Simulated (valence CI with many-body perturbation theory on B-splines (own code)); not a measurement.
## E1 line list for No96+

Method: relativistic CI+MBPT: four valence electrons over a frozen Dirac-Fock core [He], radial functions for each j: 11 s, 11 p, 9 d, 7 f, 5 g, 2 h, 1 i, with the one-electron correlation potential Σ1 (screened to all orders), the two-electron term Σ2, the three-electron term Σ3, Breit, model QED; selected single and double excitations, second order for the rest (own B-spline code, finite nucleus).

The last digits are not significant, and no measured levels were compared; by estimate large intervals hold to a few tenths of a per cent, small ones and those within an open d or f shell to about a per cent. Among the levels kept, up to 330 cm⁻¹ of a level comes from second order outside the variational space, and about a tenth of that is noise between levels of different J, which matters for small intervals.

Lines 101 to 150 of 300 in falling wavelength, among levels below 32323 eV, chosen from the strongest by gf and those to the six lowest levels. Wavelengths and rates use the calculated energies. Electric multipoles are in the length gauge, E1 and E2 with the static RPA response of the core. Weak lines are less certain than strong ones. Lines between different terms over intervals too small for the method are left out, as are lines whose strength nearly cancels. The highest levels of a list are the least certain.

Levels are named by their leading jj configuration (3d3/2^4 stands for four electrons in 3d with j = 3/2), which in mixed levels can hold well under half, so a name can repeat and another be missing. Letters in brackets count levels of one name in rising energy.

```tsv
λ vac (nm)	Upper	Lower	A (s⁻¹)	S (a.u.) with core polarisation	S without
0.1678	(2p1/2^2 2p3/2 3p1/2) J=1	(2s 2p1/2^2 3p1/2) J=0	2.00e+14	1.40e-03	1.40e-03
0.1678	(2s 2p1/2 2p3/2 3s) J=1 [b]	(2s^2 2p1/2 3s) J=1	2.98e+14	2.08e-03	2.09e-03
0.1677	(2s 2p1/2 2p3/2 3p1/2) J=1 [c]	(2s^2 2p1/2 3p1/2) J=0	3.98e+14	2.78e-03	2.78e-03
0.1677	(2s 2p1/2 2p3/2 3s) J=0	(2s^2 2p1/2 3s) J=1	4.18e+14	9.73e-04	9.74e-04
0.1677	(2s 2p1/2 2p3/2 3s) J=1 [b]	(2s^2 2p1/2 3s) J=0	1.06e+14	7.41e-04	7.42e-04
0.1677	(2p1/2^2 2p3/2 3p1/2) J=2	(2s 2p1/2^2 3p1/2) J=1	2.93e+14	3.41e-03	3.41e-03
0.1676	(2p1/2^2 2p3/2 3p1/2) J=1	(2s 2p1/2^2 3p1/2) J=1	1.02e+14	7.10e-04	7.10e-04
0.1675	(2s 2p1/2 2p3/2^2) J=0	(2s^2 2p1/2 2p3/2) J=1	3.03e+14	7.03e-04	7.03e-04
0.1674	(2s 2p1/2^2 2p3/2) J=1	(2s^2 2p1/2^2) J=0	3.96e+14	2.75e-03	2.76e-03
0.1673	(2s 2p1/2 2p3/2 3s) J=2 [c]	(2s^2 2p1/2 3s) J=1	3.63e+14	4.20e-03	4.20e-03
0.1673	(2s 2p1/2 2p3/2 3s) J=1 [c]	(2s^2 2p1/2 3s) J=1	1.10e+14	7.64e-04	7.64e-04
0.1672	(2s 2p1/2 2p3/2 3s) J=1 [c]	(2s^2 2p1/2 3s) J=0	2.67e+14	1.85e-03	1.85e-03
0.1672	(2p1/2^2 2p3/2 3s) J=2	(2s 2p1/2^2 3s) J=1	2.89e+14	3.33e-03	3.34e-03
0.1670	(2s 2p1/2 2p3/2^2) J=1 [a]	(2s^2 2p1/2 2p3/2) J=2	5.98e+13	4.12e-04	4.13e-04
0.1670	(2s 2p1/2 2p3/2^2) J=2 [b]	(2s^2 2p1/2 2p3/2) J=2	5.48e+14	6.30e-03	6.31e-03
0.1669	(2p1/2^2 2p3/2 3s) J=1	(2s 2p1/2^2 3s) J=1	9.83e+13	6.76e-04	6.77e-04
0.1669	(2p1/2^2 2p3/2^2) J=0	(2s 2p1/2^2 2p3/2) J=1	6.07e+14	1.39e-03	1.39e-03
0.1668	(2s 2p1/2 2p3/2^2) J=1 [b]	(2s^2 2p1/2 2p3/2) J=2	3.05e+14	2.09e-03	2.10e-03
0.1667	(2s 2p1/2 2p3/2^2) J=1 [a]	(2s^2 2p1/2 2p3/2) J=1	5.38e+14	3.69e-03	3.70e-03
0.1667	(2s 2p1/2 2p3/2^2) J=2 [b]	(2s^2 2p1/2 2p3/2) J=1	4.57e+13	5.22e-04	5.23e-04
0.1665	(2s 2p1/2 2p3/2^2) J=1 [b]	(2s^2 2p1/2 2p3/2) J=1	1.41e+13	9.66e-05	9.67e-05
0.1660	(2p1/2^2 2p3/2^2) J=2	(2s 2p1/2^2 2p3/2) J=2	2.99e+14	3.37e-03	3.38e-03
0.1659	(2s 2p3/2^3) J=1	(2s^2 2p3/2^2) J=2	5.14e+14	3.47e-03	3.48e-03
0.1649	(2p1/2 2p3/2^3) J=2	(2s 2p1/2 2p3/2^2) J=3	1.47e+14	1.63e-03	1.63e-03
0.1642	(2p1/2 2p3/2^3) J=1	(2s 2p1/2 2p3/2^2) J=2 [a]	1.79e+14	1.17e-03	1.17e-03
0.1617	(2s^2 2p1/2 4s) J=1	(2s^2 2p1/2 3p1/2) J=0	2.39e+13	1.50e-04	1.50e-04
0.1602	(2s 2p1/2^2 4s) J=1	(2s 2p1/2^2 3p1/2) J=1	5.24e+13	3.19e-04	3.19e-04
0.1598	(2s 2p1/2^2 4s) J=0	(2s 2p1/2^2 3p1/2) J=1	8.37e+13	1.69e-04	1.69e-04
0.1597	(2s^2 2p1/2 4s) J=1	(2s^2 2p1/2 3p1/2) J=1	4.74e+13	2.86e-04	2.86e-04
0.1571	(2s 2p1/2^2 4p1/2) J=1	(2s 2p1/2^2 3s) J=0	1.27e+14	7.28e-04	7.28e-04
0.1558	(2s^2 2p1/2 4p1/2) J=1	(2s^2 2p1/2 3s) J=1	2.59e+14	1.45e-03	1.45e-03
0.1557	(2s 2p1/2^2 4p1/2) J=0	(2s 2p1/2^2 3s) J=1	4.02e+14	7.49e-04	7.48e-04
0.1557	(2s^2 2p1/2 4p1/2) J=1	(2s^2 2p1/2 3s) J=0	1.29e+14	7.23e-04	7.23e-04
0.1557	(2s 2p1/2^2 4p1/2) J=1	(2s 2p1/2^2 3s) J=1	2.63e+14	1.47e-03	1.47e-03
0.1552	(2s^2 2p1/2 4p1/2) J=0	(2s^2 2p1/2 3s) J=1	3.81e+14	7.03e-04	7.03e-04
0.1440	(2s^2 2p1/2 4d3/2) J=1	(2s^2 2p1/2 3p1/2) J=0	2.66e+14	1.18e-03	1.18e-03
0.1426	(2s^2 2p1/2 4d3/2) J=2	(2s^2 2p1/2 3p1/2) J=1	4.04e+14	2.89e-03	2.89e-03
0.1424	(2s^2 2p1/2 4d3/2) J=1	(2s^2 2p1/2 3p1/2) J=1	1.32e+14	5.64e-04	5.64e-04
0.1409	(2s^2 2p1/2 4p3/2) J=1	(2s^2 2p1/2 3s) J=1	3.63e+13	1.51e-04	1.51e-04
0.1409	(2s^2 2p1/2 4p3/2) J=2	(2s^2 2p1/2 3s) J=1	1.11e+14	7.65e-04	7.65e-04
0.1409	(2s^2 2p1/2 4p3/2) J=1	(2s^2 2p1/2 3s) J=0	7.27e+13	3.01e-04	3.01e-04
0.1275	(2s^2 2p1/2 3s) J=1	(2s^2 2p3/2^2) J=2	1.98e+09	6.08e-09	6.07e-09
0.1034	(2s^2 2p1/2 3d3/2) J=2	(2s^2 2p3/2^2) J=2	2.23e+10	6.09e-08	6.10e-08
0.09997	(2s 2p1/2^2 3p3/2) J=1	(2s^2 2p3/2^2) J=2	2.15e+09	3.18e-09	3.18e-09
0.09954	(2s^2 2p1/2 3d5/2) J=2	(2s^2 2p3/2^2) J=2	4.52e+09	1.10e-08	1.10e-08
0.08782	(2p1/2 2p3/2^3) J=1	(2s 2p1/2^2 2p3/2) J=1	5.13e+11	5.15e-07	5.15e-07
0.08774	(2p1/2 2p3/2^3) J=2	(2s 2p1/2^2 2p3/2) J=1	4.36e+10	7.26e-08	7.27e-08
0.08760	(2s 2p3/2^3) J=2	(2s^2 2p1/2 2p3/2) J=2	7.30e+10	1.21e-07	1.21e-07
0.08752	(2s 2p3/2^3) J=2	(2s^2 2p1/2 2p3/2) J=1	4.69e+10	7.77e-08	7.78e-08
0.08746	(2s 2p1/2 2p3/2^2) J=1 [a]	(2s^2 2p1/2^2) J=0	3.77e+11	3.73e-07	3.74e-07
```

The calculation behind this took 3 min of wall time on one thread of Arm Neoverse V1. The host was shared with other jobs.
